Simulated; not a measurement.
Basis-set extrapolation for C$_{2}$H$_{6}$OSi (`C[SiH]1CO1`) (PBE0-D4/def2-TZVP geometry, frozen core). Multiplicity 1, RHF reference.

```
                      def2-TZVPP   def2-QZVPP
                 HF  -443.085711  -443.102565
    MP2 correlation    -0.702787    -0.752627
CCSD(T) correlation    -0.766920      not run
```

Energies in hartree. Use E(X) = E(∞) + A·exp(−7.88·√X) for Hartree–Fock and E(X) = E(∞) + B·X^(−2.97) for correlation, with X = 3 and 4, and add CCSD(T) minus MP2 of the smaller set to the MP2 limit.

Problem. What is the CCSD(T) energy at the basis-set limit?

Solution. HF limit: -443.102565 + (-0.016854) × 0.13774 = -443.10489. MP2 limit: -0.752627 + (-0.049840) × 0.74074 = -0.78955. Higher-order term: -0.766920 − (-0.702787) = -0.06413. Total: -443.95857 hartree, 2.88 eV below CCSD(T)/def2-TZVPP.

Wall times of runs on this molecule (10 atoms): PBE0-D4/def2-TZVPP single point, 3.1 s; PBE0-D4/def2-TZVP vibrational analysis, 2.3 min. They ran on 2 threads of Arm Neoverse V2. The hosts were shared, and the program was a development build.
